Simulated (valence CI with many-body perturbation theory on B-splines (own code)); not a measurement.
Th LIX: key properties

Method: relativistic CI+MBPT: four valence electrons over a frozen Dirac-Fock core [Ar] 3d10, radial functions for each j: 11 s, 11 p, 10 d, 8 f, 5 g, 2 h, with the one-electron correlation potential Σ1, the two-electron term Σ2, the three-electron term Σ3, Breit, model QED; selected CI, second order for the rest, scaled by the run's own slope (own B-spline code, finite nucleus).

No measured spectrum was set against this ion. As an estimate, large intervals hold to a few tenths of a per cent, small ones and those within an open d or f shell to about a per cent. Among the levels kept, up to 430 cm⁻¹ of a level comes from second order outside the variational space, and about a tenth of that is noise between levels of different J, which matters for small intervals.

Levels are named by their leading jj configuration (3d3/2^4 stands for four electrons in 3d with j = 3/2), which in mixed levels can hold well under half, so a name can repeat and another be missing.

Rates and lifetimes use the calculated energies. Strong lines usually hold to 10 to 20 %, long lifetimes can be off by a factor of two.

Question: What is the ground level?

Answer: (4s^2 4p1/2^2) J=0, composition 68 % 4s2 4p2 3P + 32 % 4s2 4p2 1S.

Question: What is the ionisation energy?

Answer: 3944.7 eV; NIST lists 3943 ± 6 eV (theoretical).

Question: Name the longest-lived excited levels whose lifetime is computed, and their main decay.

Answer: (4s^2 4p1/2 4p3/2) J=2 at 276.0 eV lives 103 ns, mostly by E2 to (4s^2 4p1/2^2) J=0; (4s^2 4p1/2 4p3/2) J=1 at 270.4 eV lives 8.27 ns, mostly by M1 to (4s^2 4p1/2^2) J=0; (4s^2 4p3/2 4d5/2) J=4 at 816.2 eV lives 4.94 ns, mostly by M1 to (4s^2 4p1/2 4d5/2) J=3.

Question: Where does the other parity begin?

Answer: At (4s 4p1/2^2 4p3/2) J=2, 411.1 eV.

Question: How well does LS coupling describe the low levels?

Answer: Among the lowest 20 levels the leading LS term, summed over configurations, holds 59 % on average. For single configurations the figures are 58 % in LS and 97 % in jj coupling. Terms mix most in the J = 2 level at 700.2 eV, where the leading one holds 27 %.

Cost: a run of the calculation behind this took 2.7 min (wall time) on one thread of Arm Neoverse V2. The host was shared with other jobs, which can slow a run.
